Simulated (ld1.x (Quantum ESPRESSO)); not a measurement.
**carbon (C): TM pseudisation with PBE, scalar-relativistic reference atom.**

Input for ld1.x (Quantum ESPRESSO) 7.5:

```
&input
   title='C', zed=6., rel=1, dft='PBE', iswitch=3,
   config='[He] 2s1.5 2p2.5',
   nld=2, rlderiv=1.75, eminld=-3.0, emaxld=5.0, deld=0.02
 /
 &inputp
   pseudotype=2, tm=.true., lloc=-1, rcloc=1.45,
   nlcc=.true.,
   file_pseudopw='C.UPF', file_wfcaegen='ae.wfc', file_wfcncgen='nc.wfc', file_beta='beta', file_chi='chi'
 /
2
2S  1  0   1.50   0.00  0.90  0.90  0.0
2P  2  1   2.50   0.00  1.60  1.60  0.0
 &test
   configts(1)='2s1.5 2p2.5'
 /
```

Command:

```bash
ld1.x < C.in > C.out
```

The program printed (shortened: banner, matrices, multipoles, cross overlaps and the repeated all-electron block are left out):

```
Program LD1 v.7.5
     --------------------------- All-electron run ----------------------------

     C
     scalar relativistic calculation

     atomic number is  6.00
     dft =PBE   lsd =0 sic =0 latt =0  beta=0.20 tr2=1.0E-14
     Exchange-correlation= PBE
                           (   1   4   3   4   0   0   0)
     mesh =1073 r(mesh) = 100.30751 a.u. xmin = -7.00 dx = 0.01250
     1 Ry =  13.60569312 eV, c = 137.03599908

     n l     nl                  e(Ry)          e(Ha)          e(eV)
     1 0     1S 1( 2.00)       -20.1295       -10.0648      -273.8760
     2 0     2S 1( 1.50)        -1.0278        -0.5139       -13.9839
     2 1     2P 1( 2.50)        -0.4047        -0.2023        -5.5058

     final scf error:  9.2E-15 reached in  24 iterations

     Etot =     -75.218608 Ry,     -37.609304 Ha,   -1023.401304 eV

     Ekin =      75.017789 Ry,      37.508894 Ha,    1020.669010 eV
     Encl =    -175.373815 Ry,     -87.686907 Ha,   -2386.082302 eV
     Eh   =      35.235637 Ry,      17.617819 Ha,     479.405267 eV
     Exc  =     -10.098220 Ry,      -5.049110 Ha,    -137.393279 eV

     normalization and overlap integrals

     s(1S/1S) =  1.000000  <r> =   0.2706  <r2> =    0.0992  r(max) =   0.1730
     s(2S/2S) =  1.000000  <r> =   1.5682  <r2> =    2.9768  r(max) =   1.2162
     s(2P/2P) =  1.000000  <r> =   1.7866  <r2> =    4.1863  r(max) =   1.2011

     ------------------------ End of All-electron run ------------------------

     --------------------- Generating NC pseudopotential ---------------------

      Generating local potential from pseudized AE potential:
      Matching radius rcloc =   1.4500

      Local pseudo, rcloc= 1.467 Estimated cut-off energy=    11.23 Ry

      Computing core charge for nlcc:

       r > 0.51 : true rho core
       r < 0.51 : rho core = a sin(br)/r    a=   4.60  b=   5.07

      Integrated core pseudo-charge :   0.65

      Wfc   2S  rcut= 0.890  Using Troullier-Martins method

      Wfc   2P  rcut= 1.581  Using Troullier-Martins method

     ------------------- End of pseudopotential generation -------------------

     Computing logarithmic derivative in   1.75859
     Computing logarithmic derivative in   1.75859
     Computing the partial wave expansion
     R is outside the sphere for l=    0 j= 0.00
     R is outside the sphere for l=    1 j= 0.00

     ---------------------- Testing the pseudopotential ----------------------

     C
     scalar relativistic calculation

     atomic number is  6.00   valence charge is  4.00
     dft =PBE   lsd =0 sic =0 latt =0  beta=0.20 tr2=1.0E-14
     mesh =1073 r(mesh) = 100.30751 xmin = -7.00 dx = 0.01250

     n l     nl             e AE (Ry)        e PS (Ry)    De AE-PS (Ry)
     1 0     2S   1( 1.50)       -1.02780       -1.02780        0.00000
     2 1     2P   1( 2.50)       -0.40467       -0.40467        0.00000

     eps = 2.1E-15  iter =  4

     Etot =     -75.218608 Ry,     -37.609304 Ha,   -1023.401304 eV
     Etotps =   -11.480335 Ry,      -5.740168 Ha,    -156.197917 eV

     Ekin =       7.056558 Ry,       3.528279 Ha,      96.009366 eV
     Encl =     -22.671883 Ry,     -11.335941 Ha,    -308.466678 eV
     Ehrt =       8.657843 Ry,       4.328922 Ha,     117.795959 eV
     Ecxc =      -3.968427 Ry,      -1.984213 Ha,     -53.993194 eV
     (Ecc =      -1.024086 Ry,      -0.512043 Ha,     -13.933404 eV)
     Epseu=      -0.554428 Ry,      -0.277214 Ha,      -7.543371 eV

     ---------------------- End of pseudopotential test ----------------------
```

Generation and configuration tests took about 0.56 s on one core of a shared server CPU.
